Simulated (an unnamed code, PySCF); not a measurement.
Gas-phase reaction R1 → P1, each structure at its B3LYP-D3(BJ)/def2-TZVP stationary point, reached from a drawn start; harmonic modes at that level show minima.
P1, C6H6 (SMILES C#CCCC#C) (charge 0, multiplicity 1, Z-matrix in Å and degrees):
```
C
H 1 1.0927
H 1 1.0933 2 106.98
C 1 1.4553 2 109.61 3 -118.40
C 4 1.1993 3 150.46 1 -177.85
H 5 1.0620 3 161.45 1 -179.01
C 1 1.5458 2 109.12 3 117.07
H 7 1.0927 1 109.12 2 179.04
H 7 1.0933 8 106.98 1 -117.07
C 7 1.4553 8 109.61 9 -118.40
C 10 1.1993 9 150.46 7 -177.85
H 11 1.0620 9 161.45 7 -179.01
```
R1, C6H6 (SMILES c1ccccc1) (charge 0, multiplicity 1):
```
atom    x (Å)    y (Å)    z (Å)
----  -------  -------  -------
C     -0.7949   1.1404   0.0331
C     -1.3845  -0.1157  -0.0577
C     -0.5896  -1.2561  -0.0908
C      0.7949  -1.1404  -0.0331
C      1.3845   0.1157   0.0577
C      0.5896   1.2561   0.0908
H     -1.4138   2.0283   0.0589
H     -2.4624  -0.2057  -0.1026
H     -1.0486  -2.2340  -0.1615
H      1.4138  -2.0283  -0.0589
H      2.4624   0.2057   0.1026
H      1.0486   2.2340   0.1615
```

P less R. No zero-point or thermal terms. One arrangement of each flexible species, with no search for the lowest.

Cores are frozen in the correlated methods.

Programs: unnamed code (Gaussian orbitals); PySCF for the D3/D4 terms. No computed number here is a measurement.

```json
[
 {"level": "HF/cc-pVDZ", "reaction energy (kcal/mol)": "85.83"},
 {"level": "B3LYP/def2-TZVPP", "reaction energy (kcal/mol)": "86.63"},
 {"level": "BHLYP-D4/def2-TZVPP", "reaction energy (kcal/mol)": "90.18"},
 {"level": "CAM-B3LYP-D3(BJ)/def2-TZVPP", "reaction energy (kcal/mol)": "87.74"},
 {"level": "MP2/cc-pVDZ", "reaction energy (kcal/mol)": "89.63"},
 {"level": "SCS-MP2/cc-pVDZ", "reaction energy (kcal/mol)": "84.13"},
 {"level": "SCS-MP2/cc-pVTZ", "reaction energy (kcal/mol)": "80.90"},
 {"level": "CCSD/cc-pVTZ", "reaction energy (kcal/mol)": "81.88"},
 {"level": "CCSD(T)/cc-pVTZ", "reaction energy (kcal/mol)": "…"}
]
```

**Question.** Some entries are withheld; supply them.

**Answer.** 
- CCSD(T)/cc-pVTZ, reaction energy (kcal/mol): 83.64

The unnamed code is a first-principles code.
